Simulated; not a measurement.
Species: Cr2+. Configuration: [Ar] 3d4. Calculated with a radial shooting solver on a logarithmic mesh with Libxc functionals: scalar-relativistic Kohn-Sham, B86b exchange with PBE correlation, spin-unpolarised, spherical densities, point nucleus.

Normalised radial functions P(r) = r R(r), r in bohr:

```
   r/bohr * 2s, o 3s (the largest magnitude, 1.86, reaches the edge; | marks zero, & curves that meet)
 0.003592                             |o *
 0.005359                             | o  *
 0.008059                             |  o   *
  0.01212                             |  o     *
  0.01808                             |   o       *
  0.02719                             |    o       *
  0.04088                             |    o       *
  0.06099                             |  o    *
  0.09172                           *o|
   0.1379             *         o     |
   0.2058  *                 o        |
   0.3094   *                     o   |
   0.4653               *             |       o
   0.6942                         *   |                o
    1.044                             *             o
     1.57                             *     o
    2.342                             *o
    3.522                             &
    5.296                             &
    7.901                             &
```

2s: eigenvalue -688.81 eV, 1 radial node at r = 0.0858 bohr, <r> = 0.293 bohr, 90 % of the charge inside 0.455 bohr. 3s: eigenvalue -95.188 eV, 2 radial nodes at r = 0.0831, 0.360 bohr, <r> = 0.898 bohr, 90 % of the charge inside 1.34 bohr.

Timing: the calculation behind this took 0.12 s of wall time on one thread of Arm Neoverse N1. The host was shared, so the time is rough.
